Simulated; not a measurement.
One change: `[CH3][GeH2][C]#C[SiH](C)F` becomes `C#[C][GeH2][CH3]`.

PBE0-D4/def2-TZVP geometries, multiplicity 1.

Scalar relativity is left out up to krypton.

```json
{"property": "LUMO energy (ωB97M-V/def2-TZVPP) / eV", "`[CH3][GeH2][C]#C[SiH](C)F`": "1.33"}
{"property": "HOMO–LUMO gap (B3LYP/def2-TZVPP) / eV", "`[CH3][GeH2][C]#C[SiH](C)F`": "6.94"}
{"property": "HOMO–LUMO gap (PBE0/def2-TZVPP) / eV", "`[CH3][GeH2][C]#C[SiH](C)F`": "7.36"}
{"property": "LUMO energy (PBE0/def2-TZVPP) / eV", "`[CH3][GeH2][C]#C[SiH](C)F`": "-0.63"}
{"property": "HOMO energy (B3LYP/def2-TZVPP) / eV", "`[CH3][GeH2][C]#C[SiH](C)F`": "-7.75"}
{"property": "size of the dipole moment (PBE/def2-TZVPP) / D", "`[CH3][GeH2][C]#C[SiH](C)F`": "2.63"}
```

Task: What does the change do to each property? (An estimate is asked.)

Result: The calculation gave: 
| property | `C#[C][GeH2][CH3]` | shift |
| --- | --- | --- |
| LUMO energy (ωB97M-V/def2-TZVPP) / eV | 2.03 | 0.70 |
| HOMO–LUMO gap (B3LYP/def2-TZVPP) / eV | 7.73 | 0.79 |
| HOMO–LUMO gap (PBE0/def2-TZVPP) / eV | 8.22 | 0.86 |
| LUMO energy (PBE0/def2-TZVPP) / eV | 0.23 | 0.86 |
| HOMO energy (B3LYP/def2-TZVPP) / eV | -7.74 | 0.01 |
| size of the dipole moment (PBE/def2-TZVPP) / D | 0.83 | -1.80 |

Dipoles are sizes alone; their direction can turn.

B3LYP here is the variant with VWN-RPA as its local correlation; programs differ in this.

Positive LUMOs are unbound, so they and the gaps depend on the basis.

Wall times of runs on species here (10 to 16 atoms): PBE0-D4/def2-TZVPP single point (2 runs), 2.4 to 8.1 s each on 3 to 4 threads, plus one NVIDIA H100 GPU for one of the runs; PBE0-D4/def2-TZVP vibrational analysis (2 runs), 1.9 to 5.2 min each on 3 to 4 threads, plus one NVIDIA H100 GPU for one of the runs. The processor was Arm Neoverse V1 (where recorded). Some hosts and some GPUs were shared, so the times are rough. The program was a development build.
